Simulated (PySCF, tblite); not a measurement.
Isomers of C2H12OS2Si3, one GFN2-xTB conformer each. Single-point energies are computed at PBE0/pcSseg-1 (PySCF, gas phase, no added dispersion term), electronic only.

```
                   SMILES  GFN2-xTB relative energy (kcal/mol)
CS[Si@H](O[SiH3])SC[SiH3]                                  0.0
C[SiH2]CS[Si@H](O)S[SiH3]                                 20.1
```

Conformers: `[CH3:1][S:2][Si@H:3]([O:4][SiH3:5])[S:6][CH2:7][SiH3:8]` with C1–S2–Si3–O4 -41°, S2–Si3–O4–Si5 -75°, S2–Si3–S6–C7 -43°, Si3–S6–C7–Si8 167°; `[CH3:1][SiH2:2][CH2:3][S:4][Si@H:5]([OH:6])[S:7][SiH3:8]` with C1–Si2–C3–S4 -63°, Si2–C3–S4–Si5 -90°, C3–S4–Si5–O6 -45°, S4–Si5–O6–H -135°, S4–Si5–S7–Si8 -46°.

Task: What does PBE0/pcSseg-1 give for the same structures?

Result: 
```tsv
SMILES	PBE0/pcSseg-1 E (Eh)	PBE0/pcSseg-1 (kcal/mol)	GFN2-xTB (kcal/mol)	point group
C[SiH2]CS[Si@H](O)S[SiH3]	-1822.73083	0.0	20.1	C1
CS[Si@H](O[SiH3])SC[SiH3]	-1822.72077	6.3	0.0	C1
```

GFN2-xTB puts CS[Si@H](O[SiH3])SC[SiH3] lowest instead. As drawn, the lower has an O–H bond, which the higher lacks.

Task: Which frontier levels, dipoles and rotational constants go with these structures?

Result: 
```
                   SMILES  HOMO (eV, PBE0/pcSseg-1)  LUMO (eV)  dipole (D)       A, B, C (MHz)
C[SiH2]CS[Si@H](O)S[SiH3]                     -6.84      -0.35        0.62  1414, 433.6, 363.2
CS[Si@H](O[SiH3])SC[SiH3]                     -6.92      -0.51        1.22  1232, 456.8, 362.2
```

Task: What happens when harmonic zero-point energies from GFN2-xTB frequencies are added?

Result: 
```tsv
SMILES	ZPE (kcal/mol)	electronic (kcal/mol)	with ZPE (kcal/mol)
C[SiH2]CS[Si@H](O)S[SiH3]	82.0	0.0	0.0
CS[Si@H](O[SiH3])SC[SiH3]	80.8	6.3	5.1
```

The zero-point energies span 1.2 kcal/mol. The order is unchanged.

Task: As an exercise, what shares would exp(−E/RT) give at 1000 K from these electronic energies alone (no entropy, no degeneracies)?

Result: RT = 1.987 kcal/mol: C[SiH2]CS[Si@H](O)S[SiH3] 96.0 %, CS[Si@H](O[SiH3])SC[SiH3] 4.0 %.

Wall-clock times with 20 atoms in the input: PBE0/pcSseg-1 NMR shielding in PySCF (2 runs), 55 to 61 s each. They ran on one thread of Arm Neoverse V1. The hosts were shared with other jobs, which can slow a run.
